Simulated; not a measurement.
# What each rung costs, and what it gives

Saddle point of C2H7AlClF, singlet (C₂H₆AlF ([CH3][Al]([CH3])[F]) + HCl → CH₃AlClF ([CH3][Al]([F])[Cl]) + CH₄; bonds formed: C2–H5; dative contacts that become bonds: Al1–Cl6; bonds broken: Al1–C2, H5–Cl6), PBE0-D4/def2-TZVP structure:

```json
{"atom": "Al1", "x (Å)": "-0.5568", "y (Å)": "-0.3342", "z (Å)": "0.2066"}
{"atom": "C2", "x (Å)": "1.1093", "y (Å)": "0.3448", "z (Å)": "1.1272"}
{"atom": "C3", "x (Å)": "-0.4922", "y (Å)": "-0.7611", "z (Å)": "-1.6808"}
{"atom": "F4", "x (Å)": "-1.5313", "y (Å)": "-1.1843", "z (Å)": "1.2429"}
{"atom": "H5", "x (Å)": "-0.1623", "y (Å)": "1.4659", "z (Å)": "0.9180"}
{"atom": "Cl6", "x (Å)": "-1.3770", "y (Å)": "1.9862", "z (Å)": "0.4410"}
{"atom": "H7", "x (Å)": "1.8701", "y (Å)": "0.6752", "z (Å)": "0.4165"}
{"atom": "H8", "x (Å)": "1.4258", "y (Å)": "-0.6314", "z (Å)": "1.5240"}
{"atom": "H9", "x (Å)": "1.1559", "y (Å)": "0.9996", "z (Å)": "2.0053"}
{"atom": "H10", "x (Å)": "-0.0329", "y (Å)": "0.0432", "z (Å)": "-2.2603"}
{"atom": "H11", "x (Å)": "0.0878", "y (Å)": "-1.6712", "z (Å)": "-1.8622"}
{"atom": "H12", "x (Å)": "-1.4964", "y (Å)": "-0.9329", "z (Å)": "-2.0782"}
```

Barriers are electronic and count from the start structure reached by relaxing down the imaginary mode.

Computed with an electronic-structure code (basis: as named in each row); correlated methods freeze the cores. B3LYP uses VWN-RPA correlation. Extrapolation: Hartree–Fock as exp(−7.88 √X), correlation as X^−2.97.

Times are rough, for one single point on 8 threads of a shared host (Arm Neoverse V2).

The estimate by CCSD(T) at an estimated basis limit (MP2 extrapolated from triple and quadruple zeta, plus CCSD(T) − MP2 in triple zeta) is 9.86 kcal/mol.

```csv
method,basis,time (s),barrier (kcal/mol),method less estimate
HF,STO-3G,under 1,20.17,10.32
PBE-D4,STO-3G,under 1,1.67,-8.18
SPW92,def2-SVP,under 1,1.53,-8.32
B3LYP-D4,6-31G,under 1,13.00,3.14
PBE-D4,def2-SVP,under 1,4.88,-4.98
PBE0-D4,def2-SVP,under 1,7.33,-2.52
SPW92,def2-TZVPP,under 1,1.83,-8.03
PBE-D4,def2-TZVPP,1,4.83,-5.03
BLYP-D4,def2-TZVPP,1,7.46,-2.39
BHLYP-D4,def2-TZVPP,2,11.41,1.56
B3LYP-D4,def2-TZVPP,2,8.85,-1.01
PBE0-D4,def2-TZVPP,2,6.74,-3.11
CAM-B3LYP-D4,def2-TZVPP,2,9.97,0.12
r2SCAN-D4,def2-TZVPP,2,5.58,-4.28
wB97M-V,def2-SVP,2,10.09,0.23
r2SCAN0-D4,def2-TZVPP,3,7.20,-2.65
B2PLYP,def2-TZVPP,3,9.65,-0.21
CCSD(T),def2-SVP,3,12.51,2.65
PBE-QIDH,def2-TZVPP,3,8.40,-1.45
RPA on PBE,def2-TZVPP,3,10.75,0.89
wB97X-V,def2-TZVPP,4,10.00,0.14
wB97M-V,def2-TZVPP,4,9.89,0.03
B97M-V,def2-TZVPP,5,9.05,-0.81
MP2,def2-QZVPP,12,8.60,-1.25
CCSD(T),def2-TZVPP,100,10.23,0.37
```

All methods are single points on the PBE0-D4 structures.

The T1 diagnostic stays at or below 0.011.

Hydrogen chloride, the by-product of chloride precursors, can attack films and sites by steps of this kind.

Labels in which every atom is bracketed show which atoms are joined, not bond orders.
